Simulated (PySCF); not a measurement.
Bonds: Au1-C2 1.942 Å, Au1-Se4 2.393 Å, C2-O3 1.133 Å, Se4-C5 1.962 Å. C5 carries H6, H7, H8.

Geometry: PBE0-D3(BJ)/def2-SVP; GIAO absolute shieldings from PySCF 2.14, gas phase, scalar relativity only through the core potential, averaged over equivalent atoms.

At PBE0/pcSseg-1 (def2-TZVP on Au) (147 basis functions, 11 s wall time on 1 thread of an x86-64 server CPU, shared host):
```json
{"atoms": "C2", "σ (ppm)": "18.4"}
{"atoms": "C5", "σ (ppm)": "178.7"}
{"atoms": "O3", "σ (ppm)": "-25.9"}
{"atoms": "Se4", "σ (ppm)": "1808.4"}
{"atoms": "H6/H7/H8", "σ (ppm)": "29.37"}
```

Question: Predict the values at B3LYP/pcSseg-1 (def2-TZVP on Au) on the same geometry.

Answer: 
| atoms | σ at B3LYP/pcSseg-1 (def2-TZVP on Au) | change |
| --- | --- | --- |
| C2 | 14.6 | -3.8 |
| C5 | 172.7 | -6.0 |
| O3 | -28.3 | -2.4 |
| Se4 | 1686.2 | -122.2 |
| H6/H7/H8 | 29.44 | +0.07 |

The largest change is at Se4 (selenium bonded to C, Au). Cost: 147 basis functions, 11 s wall time on 1 thread of an x86-64 server CPU, shared host.

Au is described by an effective core potential, so it has no shielding of its own here; spin–orbit effects on the atoms bonded to it, which can be large, are absent, and the values of these neighbours are rough. Relativistic effects, spin–orbit coupling among them, are left out; they matter for Se and for the light atoms bonded to it.
